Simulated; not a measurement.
The gradient vanishes at this geometry of [H8N3Si3]+.

```xyz
14

N      0.7059    -1.4806     0.0649
Si     1.6183    -0.3630    -0.9868
N      1.1683     1.1447    -0.1430
Si    -0.5297     1.6595     0.0614
N     -1.4072     0.2207    -0.3434
Si    -1.0600    -1.3515     0.2985
H      1.2383    -2.1346     0.6512
H      3.0778    -0.6024    -0.7633
H      1.9068     1.6607     0.3501
H     -0.8330     2.7374    -0.9257
H     -0.6486     2.1287     1.4701
H     -2.2065     0.3122    -0.9697
H     -1.7364    -2.3989    -0.5224
H     -1.2941    -1.5329     1.7583
```
Charge +1, spin multiplicity 3.

Problem. A frequency calculation with PBE/def2-TZVP, unrestricted follows. What does it show?

Solution. Minimum. Vibrational wavenumbers (cm⁻¹): 94, 124, 160, 235, 277, 354, 428, 431, 472, 530, 570, 581 (the lowest ones). At this level the state lies 2.67 eV above the end found at multiplicity 1. At this point <S²> = 2.01.
